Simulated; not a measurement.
# Molecular dynamics of BH4ISi

input.yaml

```yaml
crystal:
  periodic: [false, false, false]
  atoms:
    - { symbol: Si, position_ang: [-0.715326, 0.507891, -0.209006] }
    - { symbol: B, position_ang: [0.838634, -0.536064, 0.54993] }
    - { symbol: I, position_ang: [2.053804, -1.690789, -0.767569] }
    - { symbol: H, position_ang: [-1.676733, -0.438989, -0.852949] }
    - { symbol: H, position_ang: [-0.220445, 1.450376, -1.258239] }
    - { symbol: H, position_ang: [-1.4452, 1.291782, 0.832361] }
    - { symbol: H, position_ang: [1.165266, -0.584207, 1.705492] }
basis:
  gaussian: { orbitals: def2-SVP }
hamiltonian:
  xc: b3lyp
  dispersion: d4
md:
  timestep: 0.5
  n_steps: 150
  ensemble: nvt_langevin
  temperature: 300.0
  initial_velocities: maxwell_boltzmann
  seed: 58488
  friction: 0.001
scf:
  lower_state_search: "off"
```

Run as:

```bash
$ dft run input.yaml --threads 1 --pin off --max-ram 2048MiB --backend cpu --events-out ev --progress --plain --runs-dir out
```

It starts from a relaxed structure.

Output, in part (step lines, the closing report, with atoms numbered from 0):

```
md step     0: t =     0.00 fs  T =   257.1 K  F+E_penalty+E_count = -16720.23009530 eV  E_kin = 0.232668 eV  (14 SCF iters)
[... lines left out ...]
Total energy: -16720.19394388 eV, -614.4557940829 hartree
Atom 0 at    -0.762253     0.401282    -0.442878 Å, force    -0.859390    -0.285435    -0.195276 eV/Å
Atom 1 at     0.806686    -0.385488     0.466823 Å, force     0.510841    -0.042998    -0.017528 eV/Å
Atom 2 at     2.047640    -1.650055    -0.722150 Å, force     0.058186    -0.084225     0.078753 eV/Å
Atom 3 at    -1.750944    -0.732674    -0.730162 Å, force     0.322866     0.453576     0.090718 eV/Å
Atom 4 at    -0.362946     1.015187    -1.733446 Å, force     0.062826     0.015021    -0.173558 eV/Å
Atom 5 at    -1.443110     1.450643     0.361207 Å, force    -0.111870     0.045729     0.090962 eV/Å
Atom 6 at     1.185764    -0.175915     1.582304 Å, force     0.016542    -0.101669     0.125930 eV/Å
Dipole moment:     0.011876     0.022160     0.061902 e Å
```

The steps, from the saved trajectory:

```
time (fs)  T (K)  potential energy less start (eV)
      0.0    257                             0.000
      2.5    180                             0.064
      5.0    156                             0.080
      7.5    156                             0.084
     10.0     75                             0.164
     12.5     67                             0.168
     15.0    125                             0.113
     17.5    107                             0.124
     20.0    139                             0.097
     22.5    194                             0.043
     25.0    160                             0.078
     27.5    121                             0.107
     30.0    155                             0.078
     32.5    122                             0.110
     35.0    103                             0.137
     37.5    194                             0.066
     40.0    163                             0.098
     42.5    145                             0.114
     45.0    219                             0.051
     47.5    195                             0.085
     50.0    134                             0.136
     52.5    171                             0.094
     55.0    116                             0.143
     57.5     81                             0.179
     60.0    129                             0.139
     62.5    134                             0.127
     65.0    119                             0.141
     67.5    210                             0.059
     70.0    222                             0.053
     72.5    180                             0.082
     75.0    241                             0.036
```

All steps were run. The mean temperature of the second half is 46 % below the set value. A run of 0.075 ps of so small a system gives no equilibrium averages.

The same pairs are bonded in the first frame and the last. Pairs count as bonded within 1.25 times the sum of covalent radii (0.12 Å more for H–H).

Last frame:

```xyz
7
Properties=species:S:1:pos:R:3
Si -0.762 0.401 -0.443
B 0.807 -0.386 0.467
I 2.048 -1.650 -0.722
H -1.751 -0.733 -0.730
H -0.363 1.015 -1.733
H -1.443 1.451 0.361
H 1.186 -0.176 1.582
```

The run took 5.9 min on 1 thread of Arm Neoverse V1, with other jobs on the host, peak memory 0.14 GiB.
